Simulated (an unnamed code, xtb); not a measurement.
# Relative energy of two isomers of C5H6S3

We compare a, `Cc1sc(S)cc1S`, a singlet, with b, `S=C1CCSC(=S)C1`, a singlet. Both are isolated molecules in the gas phase, relaxed with r2SCAN-D4/def2-SVP; the shapes shown needn't be the lowest conformers.

a (Å):

```xyz
14

C    -0.9446   -1.1941    2.5265
C    -0.7838   -0.8173    1.0925
C    -1.0731    0.1487   -1.2147
C     0.0143   -0.6897   -1.1199
C     0.1753   -1.2447    0.1870
S    -1.8701    0.3012    0.3295
S    -1.5458    1.1074   -2.6108
S     1.5110   -2.3140    0.6594
H    -2.0057   -1.2809    2.8058
H    -0.4486   -2.1600    2.7066
H    -0.4840   -0.4515    3.2005
H    -2.7217    0.4833   -2.8687
H     0.6750   -0.9039   -1.9619
H     1.3314   -3.2315   -0.3195
```

b (Å):

```yaml
atoms:
  - { symbol: C, position_ang: [-0.6463, -1.2795, -1.0061] }
  - { symbol: C, position_ang: [-0.6765, -0.0489, -0.1292] }
  - { symbol: C, position_ang: [0.6718, 0.3231, 0.4735] }
  - { symbol: C, position_ang: [1.1763, -2.3908, 0.4046] }
  - { symbol: C, position_ang: [0.6344, -2.0821, -0.9799] }
  - { symbol: S, position_ang: [-1.9148, -1.7210, -1.9298] }
  - { symbol: S, position_ang: [1.3498, -1.0375, 1.4923] }
  - { symbol: S, position_ang: [1.6038, -3.8970, 0.8777] }
  - { symbol: H, position_ang: [-1.4064, -0.2326, 0.6806] }
  - { symbol: H, position_ang: [-1.0883, 0.7908, -0.7148] }
  - { symbol: H, position_ang: [0.5783, 1.1780, 1.1602] }
  - { symbol: H, position_ang: [1.4074, 0.6009, -0.3001] }
  - { symbol: H, position_ang: [0.5129, -3.0198, -1.5361] }
  - { symbol: H, position_ang: [1.4044, -1.4753, -1.5020] }
```

Task: Estimate E(b) − E(a) at the level CCSD(T)/def2-SVP + ΔMP2/def2-TZVPP.

Result: Calculated at CCSD(T)/def2-SVP + ΔMP2/def2-TZVPP: E(b) − E(a) = +46.6 kJ/mol, so structure a lies lower.

The same difference at several levels:

| level | geometry | E(b) − E(a) (kJ/mol) | departure from the last row (kJ/mol) | job, with rough time for the two |
| --- | --- | --- | --- | --- |
| GFN2-xTB | GFN2-xTB | +34.2 | −12.4 | optimisation |
| HF/STO-3G | GFN2-xTB | +98.0 | +51.4 | single point, 0.7 s |
| r2SCAN-D4/def2-SVP//GFN2-xTB | GFN2-xTB | +22.7 | −24.0 | single point, 6.2 s |
| r2SCAN-D4/def2-SVP | r2SCAN-D4/def2-SVP | +32.5 | −14.1 | optimisation, 2.1 min |
| HF/def2-SVP | r2SCAN-D4/def2-SVP | +45.0 | −1.6 | part of the CCSD(T) run |
| MP2/def2-SVP | r2SCAN-D4/def2-SVP | +46.0 | −0.6 | part of the CCSD(T) run |
| CCSD(T)/def2-SVP | r2SCAN-D4/def2-SVP | +32.9 | −13.7 | single point |
| CCSD(T)/def2-SVP + ΔMP2/def2-TZVPP | r2SCAN-D4/def2-SVP | +46.6 |  | single point, 2.1 min |

As drawn, b has 2 C=S, 3 C–C, 2 C–H in place of 2 C∷S, 3 C∷C, 2 S–H (∷ is an aromatic bond). Structure a has a 5-membered ring (with an aromatic ring), b a 6-membered ring.

The levels shown agree on the order. The largest departure from CCSD(T)/def2-SVP + ΔMP2/def2-TZVPP is that of HF/STO-3G, 51.4 kJ/mol. The last row adds to CCSD(T) the change of the MP2 difference between the two basis sets, here +13.7 kJ/mol, a large step that makes the value less sure.

With thermal terms from frequencies at re-optimised GFN2-xTB minima (ideal gas, soft modes damped towards free rotors, one conformer each, 298.15 K, 1 atm): the zero-point term adds +19.9 kJ/mol; ΔH is +61.8 and ΔG +71.2 kJ/mol.

The correlated steps freeze 20 core orbitals. Programs: unnamed code, xtb 6.7.1; the last row on 4 threads of Arm Neoverse V1 on a shared host.

Wall-clock times with 14 atoms in the input: unnamed code (10 runs), 0.3 to 79 s each. They ran on 4 threads of Arm Neoverse V1. Each time covers all that its run computed. The machines were shared, and the unnamed code was a development build.
